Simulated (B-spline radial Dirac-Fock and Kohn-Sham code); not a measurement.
**Bk⁶²⁺: eigenvalues, ΔSCF and the reference**

System: berkelium as Bk⁶²⁺ in the configuration 1s2 2s2 2p6 3s2 3p6 3d10 4s2 4p5.

The density-functional columns are spherical, spin-unpolarised Dirac-Kohn-Sham results without Breit or QED terms: −ε is minus the orbital energy of the initial state and ΔSCF the difference of two total energies. The reference in the last column comes from multi-electron Dirac-Fock with separately optimised hole states, Breit and Lamb-shift corrections added in first order. All numbers are from an atomic code on a B-spline grid, in eV; a selection of levels is shown. The Kohn-Sham columns are given as differences from the reference. For the 1s level of heavy atoms much of the gap between ΔSCF and the reference is the Breit and QED part, -891.5 eV here; for other levels the error of the functional can be larger.

```
level  LDA −ε − DF  LDA ΔSCF − DF  Dirac-Fock
    K         +8.0         +893.9    135369.0
   L1       -218.7          -13.9     29051.8
   L2       -134.3         +124.3     28166.6
   M1       -144.7          -61.0     10163.2
   M2       -114.8          -25.3      9773.5
   M4        -82.7           +8.5      7977.3
   M5        -86.7           +1.1      7739.3
   N1        -46.8           -3.5      4875.9
 N2,3        -30.6          +10.9      4420.6
```

Values without a named source are computed, but for edge energies of neutral atoms, which are taken from tables.
